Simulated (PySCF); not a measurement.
From one molecule to another.

First species: C7H11NOS.
Atom-mapped SMILES: `[CH3:1][NH:2][c:3]1[cH:4][c:5]([O:6][CH3:7])[s:8][c:9]1[CH3:10]` (hydrogens: H11, H12, H13 on C1; H14 on N2; H15 on C4; H16, H17, H18 on C7; H19, H20, H21 on C10)

Second species: C5H10N2SSi.
SMILES: `N#CCC1(N[SiH2]S)CC1`

Levels: PBE0/pcSseg-1 for dipole moment, HOMO energy, LUMO energy and HOMO–LUMO gap; GFN2-xTB for rotational constant A and rotational constant C. Geometries: GFN2-xTB. Each structure is a single optimised conformer of the isolated species, non-relativistic unless stated; the electronic structure was computed with PySCF and density fitting.

Dipoles, sizes and rotational constants follow the conformer. The torsions of the flexible species, by atom-mapped SMILES:
- `[CH3:1][NH:2][c:3]1[cH:4][c:5]([O:6][CH3:7])[s:8][c:9]1[CH3:10]`: C1–N2–C3–C4 -29°, C4–C5–O6–C7 179°
- `[N:1]#[C:2][CH2:3][C:4]1([NH:5][SiH2:6][SH:7])[CH2:8][CH2:9]1`: C2–C3–C4–N5 62°, C3–C4–N5–Si6 140°, C4–N5–Si6–S7 -179°, H–S7–Si6–N5 52°

Q: Which of the two has the higher HOMO–LUMO gap, and by how much?

A: The second: 7.41 eV against 5.60 eV, a difference of 1.81 eV.

Q: Which of the two has the higher HOMO energy, and by how much?

A: The first: -5.13 eV against -7.24 eV, a difference of 2.11 eV.

Q: Which has the higher LUMO energy?

A: The first: 0.47 eV against 0.17 eV, a difference of 0.30 eV.

Q: Which of the two has the higher dipole moment, and by how much?

A: The second: 4.31 D against 0.99 D, a difference of 3.32 D.

Q: Which has the higher rotational constant A?

A: The first: 1.907 GHz against 1.694 GHz, a difference of 0.213 GHz.

Q: Which has the higher rotational constant C?

A: The first: 0.580 GHz against 0.525 GHz, a difference of 0.055 GHz.

On the first: The dipole matches unit charges of opposite sign 0.21 Å apart (1 e·Å = 4.8032 D). A dipole of 0.99 D is allowed in C1, and pure rotational transitions are dipole-allowed.

On the second: The dipole matches unit charges of opposite sign 0.90 Å apart (1 e·Å = 4.8032 D).

Cost: of two timed runs behind this (PBE0/pcSseg-1 NMR shielding; inputs of 19 to 21 atoms), the shorter took 51 s of wall time and the longer 86 s, on one thread of Arm Neoverse N1 or Arm Neoverse V1. The hosts were shared, so the times are rough.
